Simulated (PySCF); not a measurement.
Ionisation energy of Am⁸²⁺ by level of theory

Am⁸²⁺ [Ne] 3s2 3p1 (2P) → Am⁸³⁺ [Ne] 3s2 (1S), as a difference of total energies. All numbers are calculated (PySCF 2.14, scalar relativity by spin-free X2C-1e, in an uncontracted even-tempered set (16 s from 30 bohr⁻², ratio 2.5; 13 p from 38 bohr⁻², ratio 2.5; 4 d from 140 bohr⁻², ratio 2.7; 4 f from 220 bohr⁻², ratio 2.7)). Correlated levels: outer shells: 1s2 frozen; virtual orbitals above 40 to 60 times the deepest correlated orbital energy dropped. The calculations carry no spin-orbit coupling.

| method | ionisation energy (eV) |
| --- | --- |
| UHF | 11720.7 |
| LDA | 11721.4 |
| PBE | 11724.6 |
| PBE0 | 11723.9 |
| r2SCAN | 11724.0 |
| r2SCAN0 | 11723.5 |
| M06-2X | 11725.2 |
| MP2 (outer shells) | 11721.6 |
| SCS-MP2 (outer shells) | 11721.5 |

A first-order spin-orbit estimate (lowest level to lowest level, LS coupling) adds 725.0 eV.

Breit and QED terms and the two-electron picture change are absent.

First order in ζ underestimates the shift of j = l − 1/2 levels at high Z.

For comparison: 12600 ± 170 eV (theoretical estimate listed by NIST; NIST Atomic Spectra Database, ionization energies).
